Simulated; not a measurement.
Te3+, configuration [Kr] 4d10 5s2 5p1 (the NIST ground configuration).

Calculated with a radial shooting solver on a logarithmic mesh with Libxc functionals: Dirac Kohn-Sham, PBE, spin-unpolarised, spherical densities, finite nucleus; open shells are shared between the two j in proportion to 2j + 1; Fermi nuclear charge, rms radius 4.7423 fm.

Energy parts (eV):
| part | energy |
|---|---|
| total | -184890.112 |
| kinetic | 195524.319 |
| electron-nucleus | -447628.938 |
| Hartree | 71980.753 |
| exchange-correlation | -4766.246 |

Orbitals (lengths in bohr, moments of r in powers of bohr):
orbital,occ.,eigenvalue (eV),<r^2>
1s1/2,2,-31636.01,0.001048
2s1/2,2,-4876.284,0.01688
2p1/2,2,-4570.810,0.01250
2p3/2,4,-4296.314,0.01379
3s1/2,2,-995.3542,0.1185
3p1/2,2,-869.7275,0.1133
3p3/2,4,-818.5626,0.1215
3d3/2,4,-596.9496,0.1029
3d5/2,6,-586.2505,0.1053
4s1/2,2,-195.1171,0.6604
4p1/2,2,-151.9222,0.7315
4p3/2,4,-142.1955,0.7842
4d3/2,4,-73.1908,1.075
4d5/2,6,-71.7091,1.101
5s1/2,2,-42.6755,4.135
5p1/2,0.333333,-32.4467,5.358
5p3/2,0.666667,-31.2245,5.704

The highest occupied level is 5p3/2 at -31.225 eV. Summed over all electrons, <r^2> = 32.79 bohr^2, which gives a Langevin (diamagnetic) susceptibility term of -26 x 10^-6 cm^3/mol. For comparison, the ionisation energy in NIST's Atomic Spectra Database is 37.416 eV (measured). In exact Kohn-Sham theory the highest level is minus the ionisation energy, but local and semilocal functionals leave it too shallow, through self-interaction and a potential that decays too fast; potentials with the right tail come closer.

Run on one thread of a shared host, so times are rough (Arm Neoverse V2): 0.11 s of CPU time, 0.11 s wall, 14 iterations on 2213 mesh points.

Beside tabulated values, note that spin-unpolarised runs miss the spin-polarisation part of the exchange energy of open shells.
